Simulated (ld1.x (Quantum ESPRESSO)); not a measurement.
**Building the TM potential for actinium (BLYP, scalar-relativistic).**

Ac (Z = 89), norm-conserving Troullier–Martins (Kleinman–Bylander form), made with ld1.x (Quantum ESPRESSO) 7.5 (BLYP, scalar-relativistic). Core [Xe] 4f14 5d10 6s2, reference 6p6 6d1 7s2 7p0. Waves: 6p (bound): rc 3.30 bohr; 6d (bound): rc 2.70 bohr; 5f channel at -0.15 Ry: rc 2.80 bohr; 7s (bound): rc 3.00 bohr. Local part: the s channel. Core correction: Bessel-smoothed model core inside 2.65 bohr.

Poles of the logarithmic derivatives, all-electron (AE) and pseudo (PS). s: poles at -2.9, 1.4 (AE) and 0.5, 2.3 (PS) Ry. p: poles at -1.4, 2.6 (AE) and -1.4, 3.6 (PS) Ry. d: poles at 0.5, 4.6 (AE) and 0.5 (PS) Ry. f: poles at 0.1, 2.9 (AE) and 0.2 (PS) Ry. Test radius 3.60 bohr.

* Cutoffs needed: 10 Ry and 18 Ry (the cutoffs (Ry, on a coarse ladder) from which the occupation-weighted sum of valence levels, in a spherical-Bessel basis at the reference potential, stays within 10 and 1 mRy of its value at 400 Ry)
* Ghost test: no extra level below or beside the all-electron valence levels (p, d, f, s tested) (spherical-Bessel basis up to 400 Ry, 20 bohr box)
* Largest excitation error: -481 meV (all-electron minus pseudo) for 6p6 6d1 7s0 7p2, out of 7 test configurations

Timing: the run behind this needed 3.2 s of wall time on one thread (processor not recorded).
